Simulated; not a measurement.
`CB(C#N)C#N` and `[CH3][Al]([C]#N)[C]#N` differ in one element.

PBE0-D4/def2-TZVP geometries, multiplicity 1.

```json
{"property": "size of the dipole moment (B3LYP/def2-TZVPP) / D", "`CB(C#N)C#N`": "3.66"}
{"property": "HOMO energy (PBE0/def2-TZVPP) / eV", "`CB(C#N)C#N`": "-10.23"}
{"property": "HOMO–LUMO gap (ωB97M-V/def2-TZVPP) / eV", "`CB(C#N)C#N`": "10.86"}
{"property": "HOMO energy (PBE/def2-TZVPP) / eV", "`CB(C#N)C#N`": "-8.79"}
{"property": "HOMO–LUMO gap (PBE0/def2-TZVPP) / eV", "`CB(C#N)C#N`": "6.44"}
{"property": "HOMO energy (B3LYP/def2-TZVPP) / eV", "`CB(C#N)C#N`": "-9.98"}
```

Q: Give the same properties after the change, and the shifts. (Estimate.)

A: the program gave:
| property | `[CH3][Al]([C]#N)[C]#N` | shift |
| --- | --- | --- |
| size of the dipole moment (B3LYP/def2-TZVPP) / D | 4.35 | 0.69 |
| HOMO energy (PBE0/def2-TZVPP) / eV | -9.66 | 0.57 |
| HOMO–LUMO gap (ωB97M-V/def2-TZVPP) / eV | 10.88 | 0.02 |
| HOMO energy (PBE/def2-TZVPP) / eV | -8.25 | 0.54 |
| HOMO–LUMO gap (PBE0/def2-TZVPP) / eV | 6.81 | 0.37 |
| HOMO energy (B3LYP/def2-TZVPP) / eV | -9.42 | 0.56 |

With PBE0 the HOMO rises by 0.57 eV and the LUMO rises by 0.95 eV, so the gap widens by about 0.38 eV. PBE moves the HOMO by 0.54 eV and ωB97M-V by 0.62 eV. Dipoles are sizes alone; their direction can turn.

B3LYP here is the variant with VWN-RPA as its local correlation; programs differ in this.

Wall-clock times of runs on species here (9 atoms): PBE0-D4/def2-TZVPP single point (2 runs), 1.5 to 4.4 s each; B97M-V/def2-TZVPP single point (2 runs), 3.4 to 12 s each; PBE0-D4/def2-TZVP relaxation (2 runs), 14 to 56 s each; PBE0-D4/def2-TZVP vibrational analysis (2 runs), 73 s to 3.6 min each. They ran on 2 to 4 threads of Intel Xeon Platinum 8488C (where recorded). Some hosts were shared with other jobs. The program was a development build.
